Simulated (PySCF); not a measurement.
A series of related molecules.

All values: B3LYP/def2-SVPD (PySCF) at GFN2-xTB geometries, gas phase, one conformer each. Core orbitals are frozen in the response; Δα² is half the sum of the squared differences of the principal polarisabilities.

**Question.** Rank by mean static polarisability, highest first.
A. `C=C(C#N)C[SiH2]Cl`
B. `C=C(C#N)C[SiH2]OC=O`
C. `C=C[SiH2]CC(=C)C#N`
D. `C=C(C#N)C[SiH2]C(=O)O`
E. `C=C(C#N)C[SiH2]F`
F. `C=C(C#N)C[SiH3]`

**Answer.** C (15.26 Å³), D (14.35 Å³), B (14.07 Å³), A (13.33 Å³), F (11.83 Å³), E (11.35 Å³).

**Question.** Rank by HOMO energy, lowest first.
A. `C=C(C#N)C[SiH2]F`
B. `N#CC(=C)C[SiH2]Cl`
C. `[SiH2](CC(C#N)=C)C=C`

**Answer.** A (-7.87 eV), B (-7.74 eV), C (-7.50 eV).

All values together:

| SMILES | change | formula | μ (D) | HOMO (eV) | LUMO (eV) | α (Å³) | Δα (Å³) | electrons | α per electron (Å³) |
| --- | --- | --- | --- | --- | --- | --- | --- | --- | --- |
| C=C(C#N)C[SiH3] | parent | C4H7NSi | 3.92 | -7.62 | -1.71 | 11.83 | 3.81 | 52 | 0.227 |
| C=C[SiH2]CC(=C)C#N | H on Si replaced by vinyl | C6H9NSi | 4.28 | -7.50 | -1.72 | 15.26 | 5.42 | 66 | 0.231 |
| C=C(C#N)C[SiH2]C(=O)O | H on Si replaced by COOH | C5H7NO2Si | 3.32 | -7.65 | -1.73 | 14.35 | 3.54 | 74 | 0.194 |
| C=C(C#N)C[SiH2]Cl | H on Si replaced by Cl | C4H6ClNSi | 3.54 | -7.74 | -1.78 | 13.33 | 3.44 | 68 | 0.196 |
| C=C(C#N)C[SiH2]F | H on Si replaced by F | C4H6FNSi | 3.31 | -7.87 | -1.94 | 11.35 | 3.82 | 60 | 0.189 |
| C=C(C#N)C[SiH2]OC=O | H on Si replaced by OCHO | C5H7NO2Si | 4.35 | -7.87 | -1.93 | 14.07 | 4.44 | 74 | 0.190 |
| C#C[SiH2]CC(=C)C#N | H on Si replaced by ethynyl | C6H7NSi | 4.08 | -7.58 | -1.67 | 14.56 | 4.68 | 64 | 0.228 |

Conformers: `[CH2:1]=[C:2]([C:3]#[N:4])[CH2:5][SiH3:6]` with C1–C2–C5–Si6 99°; `[CH2:1]=[CH:2][SiH2:3][CH2:4][C:5](=[CH2:6])[C:7]#[N:8]` with C1–C2–Si3–C4 -124°, C2–Si3–C4–C5 -59°, Si3–C4–C5–C6 100°; `[CH2:1]=[C:2]([C:3]#[N:4])[CH2:5][SiH2:6][C:7](=[O:8])[OH:9]` with C1–C2–C5–Si6 102°, C2–C5–Si6–C7 -65°, C5–Si6–C7–O8 -16°, Si6–C7–O9–H 180°; `[CH2:1]=[C:2]([C:3]#[N:4])[CH2:5][SiH2:6][Cl:7]` with C1–C2–C5–Si6 -100°, C2–C5–Si6–Cl7 59°; `[CH2:1]=[C:2]([C:3]#[N:4])[CH2:5][SiH2:6][F:7]` with C1–C2–C5–Si6 -109°, C2–C5–Si6–F7 175°; `[CH2:1]=[C:2]([C:3]#[N:4])[CH2:5][SiH2:6][O:7][CH:8]=[O:9]` with C1–C2–C5–Si6 100°, C2–C5–Si6–O7 -179°, C5–Si6–O7–C8 176°, Si6–O7–C8–O9 -1°; `[CH:1]#[C:2][SiH2:3][CH2:4][C:5](=[CH2:6])[C:7]#[N:8]` with C2–Si3–C4–C5 -60°, Si3–C4–C5–C6 98°.

**Question.** Give the shifts from the parent, `C=C(C#N)C[SiH3]`.

**Answer.** 
| SMILES | change in μ (D) | change in HOMO (eV) | change in LUMO (eV) | change in mean α (Å³) |
| --- | --- | --- | --- | --- |
| C=C[SiH2]CC(=C)C#N | +0.36 | +0.12 | -0.01 | +3.43 |
| C=C(C#N)C[SiH2]C(=O)O | -0.60 | -0.03 | -0.02 | +2.52 |
| C=C(C#N)C[SiH2]Cl | -0.38 | -0.12 | -0.07 | +1.50 |
| C=C(C#N)C[SiH2]F | -0.61 | -0.25 | -0.23 | -0.48 |
| C=C(C#N)C[SiH2]OC=O | +0.43 | -0.25 | -0.22 | +2.24 |
| C#C[SiH2]CC(=C)C#N | +0.16 | +0.04 | +0.04 | +2.73 |

**Question.** How closely does the mean polarisability follow the number of electrons in this set?

**Answer.** The correlation coefficient is 0.67; α per electron runs from 0.189 to 0.231 Å³.

Timing: 7 timed runs behind this (TDDFT B3LYP/def2-SVPD; inputs of 13 to 17 atoms) needed 24 to 71 s of wall time each (median 49 s), on one thread of Arm Neoverse V1 or Arm Neoverse V2. The hosts were shared with other jobs, which can slow a run.
